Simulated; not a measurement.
Consider the silylene formation by 1,1-elimination: `C[SiH2][SiH](O)O` → `C[SiH2]O` + `O[SiH]`.

Isolated molecules relaxed with PBE0-D4/def2-TZVP; ΔE leaves out vibrations. CBS: MP2 limit from def2 TZ/QZ plus the TZ coupled-cluster correction, frozen cores. This one scheme is used for every species. One conformer a species, not always the lowest.

| species | CCSD/def2-TZVPP energy (Eh) |
| --- | --- |
| `C[SiH2][SiH](O)O` | -771.29309 |
| `C[SiH2]O` | -405.86118 |
| `O[SiH]` | -365.36216 |

Task: Work out ΔE.

Result: ΔE = (-405.86118) + (-365.36216) − (-771.29309) = 0.06975 Eh = +43.8 kcal/mol. CCSD(T)/CBS gives +45.8 kcal/mol.

Largest T1 diagnostic among the species: 0.016.

The D4 term adds +3.9 kcal/mol with B3LYP and +2.2 kcal/mol with PBE0; it sums over pairs of atoms, weighted by their polarisabilities, and B3LYP, whose exchange is more repulsive, gets the larger term. From PBE to PBE0 (25 % exact exchange), in def2-TZVPP and without D4, ΔE moves by +2.5 kcal/mol.

B3LYP here is the variant with VWN-RPA as its local correlation; programs differ in this.

Wall-clock times of runs on species here (4 to 13 atoms): PBE0-D4/def2-TZVPP single point (3 runs), 0.3 to 2.6 s each; PBE0-D4/def2-TZVP vibrational analysis (2 runs), 6 s to 2.1 min each. They ran on 2 to 4 threads of AMD EPYC 9R45 or Arm Neoverse V2 (where recorded). Some hosts were shared, and the program was a development build.
